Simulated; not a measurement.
Consider the redistribution: `[F][Al]([Br])[Br]` + `CC(C)[TeH]` → `[CH3][Al]([Br])[Br]` + `CC(F)[TeH]`.

Isolated molecules relaxed with PBE0-D4/def2-TZVP; ΔE leaves out vibrations. CCSD(T)/CBS is the MP2 limit (def2-TZVPP, def2-QZVPP) plus CCSD(T) − MP2 in def2-TZVPP, frozen cores. Functionals use def2-TZVPP. HSE06 is defined as in plane-wave codes. def2 core potentials past Kr. For Br, Te outer-core shells are correlated without core-valence functions, which leaves a few kJ/mol of doubt a bond. Scalar relativity is left out up to krypton.

Problem. Is it downhill or uphill in electronic energy at CCSD(T)/CBS, and by how much? (Best estimate.)

Solution. The program gave: Uphill: ΔE = +218.9 kJ/mol.

Problem. What do these levels give: B97M-V, HSE06-D4, ωB97X-V, B2PLYP, CAM-B3LYP, SCS-MP2/def2-QZVPP? (An estimate is asked.)

Solution. Computed: B97M-V 204.2, HSE06-D4 198.5, ωB97X-V 202.1, B2PLYP 209.4, CAM-B3LYP 201.4, SCS-MP2/def2-QZVPP 226.9 kJ/mol.

Largest T1 diagnostic among the species: 0.011.

In def2-TZVPP, CCSD(T) changes the Hartree–Fock value by +5.8 kJ/mol (the triples alone add −0.9 kJ/mol) and MP2 changes it by +19.1 kJ/mol. From r2SCAN to r2SCAN0 (25 % exact exchange), in def2-TZVPP and without D4, ΔE moves by +5.1 kJ/mol.

Wall-clock times of runs on species here (4 to 12 atoms): PBE0-D4/def2-TZVPP single point (4 runs), 2.5 to 4 s each; PBE0-D4/def2-TZVP vibrational analysis (4 runs), 49 s to 3 min each. They ran on 4 threads of various AMD EPYC, Arm Neoverse and Intel Xeon processors (where recorded). Some hosts were shared, and the program was a development build.
